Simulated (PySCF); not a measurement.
Deprotonation sites of 3-fluorophenol

System: 3-fluorophenol, `Oc1cccc(F)c1` (C6H5FO). Atom numbers as in the mapped SMILES `[OH:1][c:2]1[cH:3][cH:4][cH:5][c:6]([F:7])[cH:8]1`. These are map numbers, not IUPAC locants.

Energies: ωB97X-D3(BJ)/ma-def2-TZVP (PySCF, density fitting, integration grid level 2) on PBE0-D3(BJ)/ma-def2-SVP structures. Zero-point and thermal terms (298.15 K, 1 bar) come from unscaled GFN2-xTB harmonic frequencies, with soft modes damped to free rotors in the entropy. These were taken at the GFN2-xTB minima.

```tsv
site	product	ΔH(acid) / eV	ΔG(acid) / eV	gas share	above best in chloroform / eV
O1 (phenolic oxygen)	[O-]c1cccc(F)c1	14.99	14.66	> 99.9 %	0.000
C3 (aromatic carbon)	Oc1[c-]ccc(F)c1	16.76	16.42	< 0.1 %	1.765
C8 (aromatic carbon)	Oc1[c-]c(F)ccc1	16.82	16.47	< 0.1 %	1.608
C5 (aromatic carbon)	Oc1cc[c-]c(F)c1	17.00	16.65	< 0.1 %	1.804
C4 (aromatic carbon)	Oc1c[c-]cc(F)c1	17.12	16.77	< 0.1 %	1.987
```

ΔH and ΔG refer to AH → A⁻ + H⁺ in the gas phase. Shares are Boltzmann weights among the listed products; an error of 10 kJ/mol changes a ratio about 56-fold. Sites whose products fell apart, merged with another or lost in a GFN2-xTB screen aren't listed. Values in solvent are IEF-PCM free energies relative to the most favourable product.

Of the listed sites O1 (phenolic oxygen) is favoured in the gas phase, 1.75 eV ahead of C3 in free energy.

In chloroform the product from O1 is solvated 1.71 eV more strongly than the parent (electrostatics only).

Measured values (NIST Chemistry WebBook, evaluated or the median of agreeing entries): deprotonation enthalpy (ΔH) 1438 kJ/mol (computed 1447, difference 9); gas-phase acidity (ΔG) 1409 kJ/mol (computed 1415, difference 6). These are compared with the most favourable site that keeps the skeleton.

Known limits: the order of C3 and C8 is undecided: the gaps lie inside the method's error (some 10 kJ/mol, one structure a species).

Differences come from unrounded values, so a last digit can differ from that of the printed terms.

Cost: the PySCF run behind this (13 atoms in its input) took 9.4 min on one thread of AMD EPYC 7B13, with a peak memory of 1.6 GiB. The host was shared, so the time is rough.
